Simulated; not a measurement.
Reaction 2 R1 → P1, each structure at its B3LYP-D3(BJ)/def2-TZVP stationary point, reached from a drawn start (curvature not checked).
R1, Cl2Cu (SMILES [Cl][Cu][Cl]) (charge 0, multiplicity 2):
```xyz
3

Cu     0.0000     0.0001    -0.0018
Cl     2.0797    -0.0037     0.0092
Cl    -2.0797     0.0036    -0.0074
```
P1, Cl4Cu2 (SMILES [Cl][Cu]1<-[Cl][Cu]([Cl])<-[Cl]1) (charge 0, multiplicity 3):
```json
[
 {"atom": "Cu", "x (Å)": "1.5732", "y (Å)": "-0.1244", "z (Å)": "-0.0016"},
 {"atom": "Cu", "x (Å)": "-1.5729", "y (Å)": "0.1221", "z (Å)": "0.0022"},
 {"atom": "Cl", "x (Å)": "0.1133", "y (Å)": "1.6211", "z (Å)": "-0.0140"},
 {"atom": "Cl", "x (Å)": "-0.1130", "y (Å)": "-1.6234", "z (Å)": "0.0134"},
 {"atom": "Cl", "x (Å)": "3.6603", "y (Å)": "0.1217", "z (Å)": "-0.0077"},
 {"atom": "Cl", "x (Å)": "-3.6608", "y (Å)": "-0.1170", "z (Å)": "0.0077"}
]
```

P less R. No zero-point or thermal terms; open shells are unrestricted; no spin–orbit coupling. One arrangement of each flexible species, with no search for the lowest. The spin states of the d-block species are the ones drawn and need not be the lowest.

Correlated levels freeze the cores.

Run with an electronic-structure code (Gaussian basis) for Hartree–Fock, density functionals and correlated methods. All values are computed, each at the level named.

Total energies in hartree:

```json
[
 {"structure": "R1", "PBE/def2-TZVPP": "-2560.406445", "r2SCAN/def2-TZVPP": "-2560.951920", "CCSD(T)/def2-SVP": "-2558.037715"},
 {"structure": "P1", "PBE/def2-TZVPP": "-5120.859756", "r2SCAN/def2-TZVPP": "-5121.963334", "CCSD(T)/def2-SVP": "-5116.159842"}
]
```

Task: Work out the reaction energy at each level in kcal/mol (1 hartree = 627.50947 kcal/mol), and say how far PBE/def2-TZVPP lies from CCSD(T)/def2-SVP.

Result: 
- PBE/def2-TZVPP: (-5120.859756) − 2 × (-2560.406445) = -0.046866 hartree = -29.41 kcal/mol
- r2SCAN/def2-TZVPP: (-5121.963334) − 2 × (-2560.951920) = -0.059494 hartree = -37.33 kcal/mol
- CCSD(T)/def2-SVP: (-5116.159842) − 2 × (-2558.037715) = -0.084412 hartree = -52.97 kcal/mol
PBE/def2-TZVPP less CCSD(T)/def2-SVP: 23.56 kcal/mol. CCSD(T)/def2-SVP is only the level counted from, and no exact or measured value. Its basis is small and no counterpoise correction is made, so basis-set superposition can make the dimer look too strongly bound. The difference therefore mixes the effects of method and basis.

The program is a code for electronic structure.
